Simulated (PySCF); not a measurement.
Simulated C 1s region for `FB(F)CCC1CC1`, binding energy against the vacuum level.

Every computed line was given a Gaussian of 0.4 eV full width at half maximum and an area set by the number of equivalent atoms; the highest printed point is 100. Computed with delta-SCF UKS SCAN, pcX-2 on the ionised atom, pcseg-1 elsewhere, spin-free X2C in PySCF 2.14.0.

binding energy (eV), intensity and a bar:
```
    290.0          0 
    290.1          1 
    290.2          6 ##
    290.3         20 ######
    290.4         47 ##############
    290.5         80 ########################
    290.6        100 ##############################
    290.7         94 ############################
    290.8         68 #####################
    290.9         40 ############
    291.0         18 ######
    291.1          7 ##
    291.2          2 #
    291.3          0 
    291.4          0
```

Count the maxima, the lines and the sites behind this envelope.

The curve has 1 maximum (at 290.6 eV). Under it lie 4 lines from 4 inequivalent carbon sites. At this width some lines have no maximum of their own.

Decompose the envelope and assign each component. Numbering: `[F:1][B:2]([F:3])[CH2:4][CH2:5][CH:6]1[CH2:7][CH2:8]1`.

| position (eV) | relative area | line | atoms | environment |
| --- | --- | --- | --- | --- |
| 290.57 | 2 | C 1s | C7/C8 | three-membered-ring carbon |
| 290.62 | 1 | C 1s | C4 | sp3 carbon bound to boron |
| 290.64 | 1 | C 1s | C6 | three-membered-ring carbon |
| 290.81 | 1 | C 1s | C5 | chain CH2 carbon |

What are the centre and the root-mean-square width of the whole band?

The area-weighted mean of the lines is 290.64 eV. Their own spread about it is 0.09 eV (rms) and each Gaussian has σ = 0.4/2.355 = 0.17 eV; the variances add, which gives 0.19 eV.

The 4 C 1s values lie within 0.24 eV of each other; Gaussian lines of 0.5 eV full width would blend them into one maximum.

No satellites, vibrations or lifetime broadening are included. One atom of each set of topologically equivalent atoms was ionised and stands for the set; in this conformer not all members are related by symmetry, and their own values weren't computed. One conformer (not necessarily the lowest) at the PBE0-D3(BJ)/def2-SVP geometry, without solvent, vibrations or thermal averaging.

Shape of the structure used: `[F:1][B:2]([F:3])[CH2:4][CH2:5][CH:6]1[CH2:7][CH2:8]1`: F1–B2–C4–C5 -3°, B2–C4–C5–C6 -179°, C4–C5–C6–C7 82°.

Cost: the PySCF run behind this (17 atoms in its input) took 57 s (wall time) on one thread of Arm Neoverse V2, with a peak memory of 0.76 GiB. The host was shared, so the time is rough.
